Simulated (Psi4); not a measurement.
Psi4 was given this input:
```
memory 2 GB

molecule {
1 3
Cl   -0.00000000   -0.00000000   -0.46314092
O     0.00000000    0.00000000    0.98417445
}

set {
  basis 6-31g**
  reference uhf
}

energy('mp2')
print_variables()
```

Question: What total energy does MP2/6-31G** (Psi4) give?

Answer: -534.1382 Eh

Question: Give the number of basis functions at the level MP2/6-31G**.

Answer: 34

These values belong to the state on which the SCF converged, which isn't shown to be the lowest.
